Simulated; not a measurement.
Geometry (Å), basis def2-QZVPP:
```xyz
6

Si    -1.18640    -0.20778     0.29922
P      1.10210     0.18324    -0.27539
H     -1.66743     0.52362    -0.97018
H     -1.23078     1.07941     1.14710
H      1.28795    -0.97617    -1.08836
H      1.68837    -0.46650     0.85324
```

Output of a run of the program:

```
Functional definition: PBE0
integrals: 0.16 GiB planned
1011 factors; their error is unknown
mean field: 1.39 GiB planned
mean field evaluation 1: about -17225.1818 eV, gradient 1.2e1 eV
mean field evaluation 2: about -17225.3171 eV, gradient 1.1e1 eV
mean field evaluation 4: about -17225.7781 eV, gradient 5.3e-1 eV
mean field evaluation 8: about -17225.7987 eV, gradient 1.4e-1 eV
mean field -17225.79874209 eV, -633.0364277061 hartree, gradient 8.4e-5 eV, S^2 0.000000; 0 other end points of the search recorded, 0 dependent functions left out
reference -17225.79877320 eV, -633.0364288494 hartree; 17, 17 occupied and 243, 243 virtual orbitals, 1011 factors
Total energy: -17225.79877320 eV, -633.0364288494 hartree
```

Problem. Write an input that produces this run.

Solution. This is not unique; one that fits is 
Input:
```yaml
crystal:
  periodic: [false, false, false]
  atoms:
    - {symbol: Si, position_ang: [-1.18640443, -0.20778271, 0.29922108]}
    - {symbol: P, position_ang: [1.10210299, 0.18323999, -0.27539270]}
    - {symbol: H, position_ang: [-1.66743176, 0.52361770, -0.97018141]}
    - {symbol: H, position_ang: [-1.23077553, 1.07940623, 1.14709630]}
    - {symbol: H, position_ang: [1.28795047, -0.97616809, -1.08835501]}
    - {symbol: H, position_ang: [1.68837388, -0.46649774, 0.85323543]}
basis:
  gaussian:
    orbitals: def2-QZVPP.json
hamiltonian:
  xc: {name: PBE0}
total_charge: -1
```
A basis named .json is the Basis Set Exchange file of that set.
